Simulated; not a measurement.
## Nudged elastic band run: BCl$_{2}$FH$_{5}$NO

Input file:

```yaml
crystal:
  periodic: [false, false, false]
  atoms:
    - { symbol: B, position_ang: [0.181756, -0.811723, -0.134196] }
    - { symbol: O, position_ang: [1.245036, 0.091498, -0.409387] }
    - { symbol: Cl, position_ang: [-0.739286, -1.365601, -1.637017] }
    - { symbol: Cl, position_ang: [0.688436, -2.227718, 0.939633] }
    - { symbol: H, position_ang: [-0.920139, 0.993585, 0.301484] }
    - { symbol: "N", position_ang: [-0.85409, 0.060226, 0.721046] }
    - { symbol: H, position_ang: [0.672781, 1.562471, -0.706389] }
    - { symbol: F, position_ang: [0.028885, 2.25237, -0.648083] }
    - { symbol: H, position_ang: [1.988149, -0.330255, -0.834475] }
    - { symbol: H, position_ang: [-0.524281, 0.155059, 1.67649] }
    - { symbol: H, position_ang: [-1.767047, -0.379913, 0.730995] }
basis:
  gaussian: { orbitals: def2-SVP }
hamiltonian:
  xc: { name: BHLYP }
neb:
  order_check: false
  images: 4
  f_tol: 0.05
  max_iterations: 60
  climbing: false
  final_atoms:
    - { symbol: B, position_ang: [0.18779868, -0.81262533, -0.12544751] }
    - { symbol: O, position_ang: [0.82330734, 0.09146599, -1.02016474] }
    - { symbol: Cl, position_ang: [-0.64530974, -2.22357671, -0.9816894] }
    - { symbol: Cl, position_ang: [1.26781941, -1.37235975, 1.26521318] }
    - { symbol: H, position_ang: [-0.60223155, 0.99068288, 0.76339692] }
    - { symbol: "N", position_ang: [-0.9745149, 0.06053342, 0.54518737] }
    - { symbol: H, position_ang: [0.89615744, 1.56242593, -0.38059653] }
    - { symbol: F, position_ang: [0.61534928, 2.25306587, 0.20123201] }
    - { symbol: H, position_ang: [1.49252866, -0.32844563, -1.55497454] }
    - { symbol: H, position_ang: [-1.31150818, -0.38531083, 1.39073364] }
    - { symbol: H, position_ang: [-1.74919643, 0.16414317, -0.10278939] }
  initial_path:
    images:
      - { positions_ang: [[0.181756, -0.811723, -0.134196], [1.245036, 0.091498, -0.409387], [-0.739286, -1.365601, -1.637017], [0.688436, -2.227718, 0.939633], [-0.920139, 0.993585, 0.301484], [-0.85409, 0.060226, 0.721046], [0.672781, 1.562471, -0.706389], [0.028885, 2.25237, -0.648083], [1.988149, -0.330255, -0.834475], [-0.524281, 0.155059, 1.67649], [-1.767047, -0.379913, 0.730995]] }
      - { positions_ang: [[0.14084747, -0.89480036, -0.16822012], [1.2080431, 0.09502101, -0.65429679], [-0.79342389, -1.54569566, -1.55910043], [0.84009359, -2.12223962, 0.92418496], [-0.77765908, 1.12483175, 0.33654831], [-0.90083753, 0.07442219, 0.72411465], [0.7016495, 1.44466716, -0.71353377], [0.06979628, 2.20595343, -0.45460094], [2.00082893, -0.2028458, -0.75083284], [-0.65483838, 0.06544399, 1.69313923], [-1.83429999, -0.24475909, 0.62269875]] }
      - { positions_ang: [[0.09993894, -0.97787771, -0.20224424], [1.17105019, 0.09854402, -0.89920658], [-0.84756179, -1.72579032, -1.48118387], [0.99175118, -2.01676125, 0.90873691], [-0.63517915, 1.25607851, 0.37161261], [-0.94758505, 0.08861838, 0.72718331], [0.730518, 1.32686332, -0.72067853], [0.11070755, 2.15953685, -0.26111887], [2.01350886, -0.0754366, -0.66719069], [-0.78539576, -0.02417101, 1.70978845], [-1.90155298, -0.10960518, 0.51440249]] }
      - { positions_ang: [[0.10114748, -0.97805818, -0.20049454], [1.08670446, 0.09853761, -1.02136213], [-0.82876654, -1.89738546, -1.35011835], [1.10762786, -1.8456896, 0.97385295], [-0.57159766, 1.25549808, 0.4639952], [-0.97167003, 0.08867986, 0.69201158], [0.77519329, 1.3268543, -0.65552004], [0.22800041, 2.15967603, -0.09125587], [1.91438479, -0.07507472, -0.8112906], [-0.9428412, -0.13224498, 1.65263718], [-1.89798287, -0.00079395, 0.34764561]] }
      - { positions_ang: [[0.14447308, -0.89534176, -0.16297102], [0.9550059, 0.0950018, -1.02076344], [-0.73703814, -2.06048109, -1.16590387], [1.18772364, -1.60902467, 1.11953306], [-0.58691461, 1.12309048, 0.61369606], [-0.97309246, 0.07460664, 0.61859947], [0.83567537, 1.44464012, -0.51805829], [0.42167484, 2.20637095, 0.05498807], [1.70345673, -0.20176018, -1.18313257], [-1.12717469, -0.25877791, 1.52168541], [-1.82358965, 0.08167461, 0.12242811]] }
      - { positions_ang: [[0.18779868, -0.81262533, -0.12544751], [0.82330734, 0.09146599, -1.02016474], [-0.64530974, -2.22357671, -0.9816894], [1.26781941, -1.37235975, 1.26521318], [-0.60223155, 0.99068288, 0.76339692], [-0.9745149, 0.06053342, 0.54518737], [0.89615744, 1.56242593, -0.38059653], [0.61534928, 2.25306587, 0.20123201], [1.49252866, -0.32844563, -1.55497454], [-1.31150818, -0.38531083, 1.39073364], [-1.74919643, 0.16414317, -0.10278939]] }
```

Launched with:

```bash
$ dft run input.yaml --threads 2 --pin off --max-ram 3072MiB --backend cpu --events-out ev --progress --plain --runs-dir out
```

Output, in part (warnings, iteration lines, the closing report on the highest movable image, with atoms numbered from 0):

```
NEB end point (image 0): max|allowed force component| = 1.441e-2 eV/Å (the criterion of neb.relax_end_points is 1.000e-2)
NEB end point (image 5): max|allowed force component| = 2.255e-2 eV/Å (the criterion of neb.relax_end_points is 1.000e-2)
NEB iter   1: max|band force component| = 1.186e1 eV/Å  barrier→ = 1.7547 eV  barrier← = 1.7546 eV  Δτ_max = 0.1892 Å  (162 SCF iters)
NEB iter   2: max|band force component| = 2.955e0 eV/Å  barrier→ = 0.7830 eV  barrier← = 0.7829 eV  Δτ_max = 0.1241 Å  (121 SCF iters)
NEB iter   3: max|band force component| = 1.223e0 eV/Å  barrier→ = 0.4962 eV  barrier← = 0.4961 eV  Δτ_max = 0.0868 Å  (120 SCF iters)
NEB iter   4: max|band force component| = 1.179e0 eV/Å  barrier→ = 0.3422 eV  barrier← = 0.3421 eV  Δτ_max = 0.1131 Å  (123 SCF iters)
NEB iter   5: max|band force component| = 1.197e0 eV/Å  barrier→ = 0.2348 eV  barrier← = 0.2347 eV  Δτ_max = 0.0573 Å  (121 SCF iters)
NEB iter   6: max|band force component| = 5.280e-1 eV/Å  barrier→ = 0.1516 eV  barrier← = 0.1515 eV  Δτ_max = 0.1123 Å  (124 SCF iters)
NEB iter   7: max|band force component| = 4.691e-1 eV/Å  barrier→ = 0.0927 eV  barrier← = 0.0926 eV  Δτ_max = 0.0637 Å  (122 SCF iters)
NEB iter   8: max|band force component| = 3.570e-1 eV/Å  barrier→ = 0.0696 eV  barrier← = 0.0695 eV  Δτ_max = 0.1137 Å  (124 SCF iters)
NEB iter   9: max|band force component| = 2.021e-1 eV/Å  barrier→ = 0.0556 eV  barrier← = 0.0555 eV  Δτ_max = 0.1136 Å  (123 SCF iters)
NEB iter  10: max|band force component| = 1.946e-1 eV/Å  barrier→ = 0.0503 eV  barrier← = 0.0502 eV  Δτ_max = 0.0421 Å  (125 SCF iters)
NEB iter  11: max|band force component| = 1.445e-1 eV/Å  barrier→ = 0.0451 eV  barrier← = 0.0450 eV  Δτ_max = 0.0552 Å  (109 SCF iters)
NEB iter  12: max|band force component| = 7.774e-2 eV/Å  barrier→ = 0.0425 eV  barrier← = 0.0424 eV  Δτ_max = 0.0162 Å  (112 SCF iters)
NEB iter  13: max|band force component| = 3.139e-2 eV/Å  barrier→ = 0.0419 eV  barrier← = 0.0418 eV  Δτ_max = 0.0000 Å  (216 SCF iters)
Total energy: -32045.65289688 eV, -1177.6560226368 hartree
Atom 0 at     0.178268    -0.841726    -0.136041 Å, force    -0.018212     0.011935     0.013870 eV/Å
Atom 1 at     1.024142     0.084586    -0.801934 Å, force    -0.002337    -0.012978    -0.008713 eV/Å
Atom 2 at    -0.755011    -1.939961    -1.299023 Å, force     0.001141    -0.015206     0.000280 eV/Å
Atom 3 at     1.045570    -1.809789     1.183505 Å, force     0.011621     0.005071     0.001898 eV/Å
Atom 4 at    -0.660209     1.053222     0.555937 Å, force     0.010365     0.019094     0.005459 eV/Å
Atom 5 at    -0.922728     0.063269     0.616632 Å, force    -0.006652    -0.011185    -0.002809 eV/Å
Atom 6 at     0.814163     1.633212    -0.496922 Å, force    -0.001899    -0.006797     0.005448 eV/Å
Atom 7 at     0.370919     2.369422    -0.101500 Å, force     0.007454    -0.000036     0.006036 eV/Å
Atom 8 at     1.720660    -0.340592    -1.296515 Å, force     0.009480     0.011717    -0.013924 eV/Å
Atom 9 at    -0.984356    -0.207314     1.591820 Å, force    -0.008921    -0.006156     0.000902 eV/Å
Atom 10 at    -1.831218    -0.064331     0.184142 Å, force    -0.002039     0.004541    -0.008447 eV/Å
Dipole moment:    -0.391574     0.372057     0.203628 e Å
```

The forces met the threshold. No image climbed, so the highest image needn't sit at the top of the path.

Final band:

```tsv
image	path coordinate (Å)	energy (kcal/mol)
0	0.00	0.0
1	0.55	0.4
2	1.11	1.0
3	1.66	1.0
4	2.21	0.4
5	2.77	0.0
```

The run took 2.6 min on 2 threads of AMD EPYC 7R13 Processor (Zen 3), with other jobs on the host, peak memory 0.32 GiB.
